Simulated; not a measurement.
All-electron atom: F2+ in 1s1.75 2s2 2p3 3p0.25 (fractional occupations, a model configuration).

Calculated with a radial shooting solver on a logarithmic mesh with Libxc functionals: Dirac Kohn-Sham, PBE, spin-unpolarised, spherical densities, finite nucleus; open shells fill j = l - 1/2 first; Fermi nuclear charge, rms radius 2.8976 fm.

Energy parts (Ry):
part                      energy
total                 -182.22213
kinetic                182.21187
electron-nucleus      -417.38107
Hartree                 69.83672
exchange-correlation   -16.88964

Orbitals (lengths in bohr, moments of r in powers of bohr; <r^-3> diverges for s and p1/2; r(max) is where P^2 peaks):
1s1/2: occ. 1.75; eigenvalue (Ry) -53.90076; <r^2> 0.04112; r(max) 0.1137
2s1/2: occ. 2; eigenvalue (Ry) -5.34342; <r^2> 0.9550; r(max) 0.7201
2p1/2: occ. 2; eigenvalue (Ry) -3.97051; <r^2> 0.9234; r(max) 0.6277
2p3/2: occ. 1; eigenvalue (Ry) -3.96327; <r^2> 0.9261; <r^-3> 11.60; r(max) 0.6287
3p1/2: occ. 0.25; eigenvalue (Ry) -0.98686; <r^2> 11.75; r(max) 2.790
3p3/2: occ. 0; eigenvalue (Ry) -0.98606; <r^2> 11.76; <r^-3> 1.272; r(max) 2.793

The highest occupied level is 3p1/2 at -13.427 eV. The electron density at the nucleus is 422.6 e/bohr^3.

Timing: the calculation behind this took 0.12 s on one thread (processor not recorded).
